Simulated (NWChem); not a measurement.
```
           SMILES  formula  geometry optimised at
-  --------------  -------  ---------------------
A     [SiH3][Se]S  SiH4SeS          PBE0/def2-SVP
B    [OH][Be][OH]   BeH2O2          PBE0/def2-SVP
C  [SiH3][Cd][SH]  CdSiH4S          PBE0/def2-SVP
D  [SiH3][Be][SH]  BeSiH4S          PBE0/def2-SVP
```

Question: Rank by static isotropic polarisability, lowest first, as NWChem gives it at CAM-B3LYP/def2-SVPD; def2 core potentials past Kr. Flexible species stand in one conformer each, which need not be the lowest.

Answer: B (22.7 bohr³), D (70.4 bohr³), A (79.6 bohr³), C (90.9 bohr³)
